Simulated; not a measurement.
Coulomb parameter of the 6d shell of the hassium ion Hs2+ in the model configuration [Rn] 5f14 6d4 7s1 7p1, as a second difference U = [E(n + 1) + E(n - 1) - 2 E(n)] / (1)^2 with all orbitals relaxed. "Bare": the charge of the atom changes with n. "Screened": the 7p shell takes up the change at fixed total charge, which measures U(6d,6d) + U(7p,7p) - 2 U(6d,7p). Method: scalar-relativistic Kohn-Sham, r2SCAN, spin-unpolarised, spherical densities, finite nucleus; meta-GGA in the generalised Kohn-Sham scheme; Fermi nuclear charge, rms radius 5.97 fm (estimated from 0.836 A^(1/3) + 0.57 fm); computed with a radial shooting solver on a logarithmic mesh with Libxc functionals.

case                 configuration  E - E(n) (eV)
start        [Rn] 5f14 6d4 7s1 7p1          0.000
bare +1      [Rn] 5f14 6d5 7s1 7p1        -20.964
bare -1      [Rn] 5f14 6d3 7s1 7p1         31.565
screened +1      [Rn] 5f14 6d5 7s1        -10.280
screened -1  [Rn] 5f14 6d3 7s1 7p2         11.579

U(bare) = 10.602 eV, U(screened by 7p) = 1.299 eV, against the Slater integral F0(6d,6d) = 13.411 eV with frozen orbitals.

Timing: 5 timed runs behind this took 0.18 to 0.2 s of wall time each (median 0.18 s), on one thread (processor not recorded).
